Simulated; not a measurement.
Reaction (redistribution): `C[CH]([AlH2])[AlH][SiH3]` + `FBB[SiH3]` → `[SiH3][BH][AlH][SiH3]` + `C[CH]([AlH2])BF`

Isolated molecules relaxed with PBE0-D4/def2-TZVP; ΔE leaves out vibrations. CCSD(T)/CBS is the MP2 limit (def2-TZVPP, def2-QZVPP) plus CCSD(T) − MP2 in def2-TZVPP, frozen cores. DFT in def2-TZVPP. Each species was taken in one conformer, which may not be the lowest.

`C[CH]([AlH2])[AlH][SiH3]`:

Z-matrix (Å, degrees):
```
C
C 1 1.538
H 1 1.094 2 112.6
H 1 1.095 2 113.1 3 -120.9
H 1 1.093 2 111.1 3 119.3
Al 2 1.944 1 115.3 3 -60.6
Al 2 1.950 1 114.0 3 168.0
H 2 1.107 1 112.3 3 55.4
H 6 1.589 2 120.0 1 158.4
H 6 1.591 2 119.6 1 -22.8
Si 7 2.460 2 118.4 1 7.8
H 7 1.593 2 119.3 1 -172.1
H 11 1.493 7 110.7 2 -63.2
H 11 1.493 7 110.8 2 54.7
H 11 1.490 7 113.9 2 175.9
```

`FBB[SiH3]`:

Cartesian coordinates in Å:
```
F -2.193 -0.765 1.397
B -0.878 -0.592 1.455
B -0.039 0.534 0.565
Si 0.676 0.175 -1.282
H -0.274 -1.342 2.189
H 0.222 1.613 1.020
H 2.070 0.670 -1.448
H 0.626 -1.251 -1.701
H -0.210 0.958 -2.194
```

`[SiH3][BH][AlH][SiH3]`:

Cartesian coordinates in Å:
```
Si -1.978 0.733 1.384
B 0.016 0.505 1.409
Al 1.027 -0.941 0.275
Si 1.522 -0.510 -2.101
H -2.735 -0.461 0.916
H -2.554 1.161 2.690
H -2.217 1.826 0.391
H 0.606 1.339 2.042
H 1.419 -2.359 0.888
H 1.195 0.882 -2.521
H 0.734 -1.433 -2.969
H 2.964 -0.742 -2.404
```

`C[CH]([AlH2])BF`:

Z-matrix (Å, degrees):
```
C
C 1 1.528
H 1 1.094 2 111.2
H 1 1.092 2 110.7 3 -118.8
H 1 1.093 2 113.2 3 120.9
Al 2 1.982 1 112.3 3 -163.1
B 2 1.523 1 119.2 3 73.5
H 2 1.104 1 113.6 3 -56.0
H 6 1.585 2 120.6 1 170.3
H 6 1.586 2 117.7 1 -5.1
F 7 1.338 2 120.4 1 20.3
H 7 1.203 2 123.5 1 -163.7
```

| level | ΔE (kJ/mol) |
| --- | --- |
| r2SCAN-D4 | -26.8 |
| ωB97M-V | -23.9 |
| r2SCAN | -27.4 |
| HF/def2-TZVPP | -25.5 |

Q: What does CCSD(T)/CBS give? (Estimate.)

A: The calculation gave: -24.7 kJ/mol. The listed levels differ from it by -2.1, 0.8, -2.7, -0.8 kJ/mol.

Largest T1 diagnostic among the species: 0.014.

CCSD(T)/CBS has its own doubt, a few kJ/mol and more with outer-core shells, so smaller differences from it don't rank the levels.

Wall times of runs on species here (9 to 15 atoms): PBE0-D4/def2-TZVPP single point (4 runs), 2.3 to 7.5 s each on 2 to 4 threads; r2SCAN-D4/def2-TZVPP single point (4 runs), 3.4 to 11 s each on 2 to 4 threads; wB97M-V/def2-TZVPP single point (4 runs), 7.5 to 25 s each on 2 to 4 threads; MP2/def2-QZVPP single point (4 runs), 17 to 55 s each on 2 to 4 threads; CCSD(T)/def2-TZVPP single point (4 runs), 70 s to 23 min each on 2 to 4 threads; PBE0-D4/def2-TZVP vibrational analysis, 1.8 min on 2 threads. They ran on AMD EPYC 7R13 or Arm Neoverse V1. The hosts were shared with other jobs. The program was a development build.
